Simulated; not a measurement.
Isolated molecules relaxed with PBE0-D4/def2-TZVP; ΔE leaves out vibrations. CBS: MP2 limit from def2 TZ/QZ plus the TZ coupled-cluster correction, frozen cores. DFT in def2-TZVPP. B3LYP here is the variant with VWN-RPA as its local correlation; programs differ in this. Elements past krypton have def2 core potentials. For Sb outer-core shells are correlated without core-valence functions, which leaves a few kJ/mol of doubt a bond. Each species was taken in one conformer, which may not be the lowest.

`NCN[SiH3]` + `[SiH3][SbH2]` → `[SiH3][SbH][SiH3]` + `NCN`  (formal exchange of groups at the Si–N bond)

| level | ΔE (kJ/mol) | difference from CCSD(T)/CBS |
| --- | --- | --- |
| r2SCAN-D4 | 1.9 | 0.7 |
| PBE0-D4 | -5.2 | -6.4 |
| B3LYP-D4 | 5.9 | 4.7 |
| ωB97X-V | 6.8 | 5.6 |
| B2PLYP | 8.3 | 7.1 |
| PBE | -6.5 | -7.7 |
| r2SCAN | 2.1 | 0.9 |
| PBE0 | -3.5 | -4.7 |
| B3LYP | 9.0 | 7.8 |
| MP2/def2-TZVPP | 3.6 | 2.4 |
| CCSD/def2-TZVPP | 8.9 | 7.7 |
| HF/def2-QZVPP | 21.7 | 20.5 |
| MP2/def2-QZVPP | 1.1 | -0.1 |
| SCS-MP2/def2-QZVPP | 7.3 | 6.1 |
| HF/CBS(def2) | 21.8 | 20.6 |
| CCSD/CBS(def2) | 3.9 | 2.7 |
| CCSD(T)/CBS | 1.2 | 0 |

Largest T1 diagnostic among the species: 0.014.

The D4 term adds −3.1 kJ/mol with B3LYP and −1.7 kJ/mol with PBE0; it sums over pairs of atoms, weighted by their polarisabilities, and B3LYP, whose exchange is more repulsive, gets the larger term. In def2-TZVPP, CCSD(T) changes the Hartree–Fock value by −14.3 kJ/mol (the triples alone add −2.7 kJ/mol) and MP2 changes it by −17.0 kJ/mol.

CCSD(T)/CBS has its own doubt, a few kJ/mol and more with outer-core shells, so smaller differences from it don't rank the levels.

Wall-clock times of runs on species here (7 to 12 atoms): PBE0-D4/def2-TZVPP single point (4 runs), 1.9 to 3.1 s each; wB97X-V/def2-TZVPP single point (4 runs), 6 to 8.5 s each; MP2/def2-QZVPP single point (3 runs), 14 to 20 s each; PBE0-D4/def2-TZVP vibrational analysis (3 runs), 65 s to 2.1 min each. They ran on 2 to 4 threads of Arm Neoverse V1 or Arm Neoverse V2 (where recorded). Some hosts were shared, so the times are rough. The program was a development build.
